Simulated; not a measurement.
The numbers below are computed, except where a source is named.
V+, configuration [Ar] 3d2 4s2 (not the ground configuration).

Code: a radial shooting solver on a logarithmic mesh with Libxc functionals. Model: scalar-relativistic Kohn-Sham, PBE, spin-unpolarised, spherical densities, point nucleus.

Energy parts (eV):
part                      energy
total                 -25812.773
kinetic                26053.075
electron-nucleus      -61153.928
Hartree                10504.170
exchange-correlation   -1216.090

Orbitals (lengths in bohr, moments of r in powers of bohr; <r^-3> diverges for s and p1/2; r(90%) holds 90 % of the orbital's charge):
orbital  occ.  eigenvalue (eV)      <r>     <r^2>  r(90%)  <r^-3>
1s          2        -5378.456  0.06644  0.005937   0.119       -
2s          2        -617.1987   0.3082    0.1123   0.479       -
2p          6        -517.6491   0.2741   0.09259   0.450   310.4
3s          2         -83.7024   0.9395     1.017    1.40       -
3p          6         -57.2719   0.9998     1.174    1.53   37.79
3d          2         -17.4086    1.252     2.007    2.13   3.021
4s          2         -12.5104    2.871     9.360    4.23       -

The highest occupied level is 4s at -12.510 eV. Summed over all electrons, <r^2> = 32.60 bohr^2, which gives a Langevin (diamagnetic) susceptibility term of -25.8 x 10^-6 cm^3/mol.

The run behind this took 0.08 s on one thread (processor not recorded).
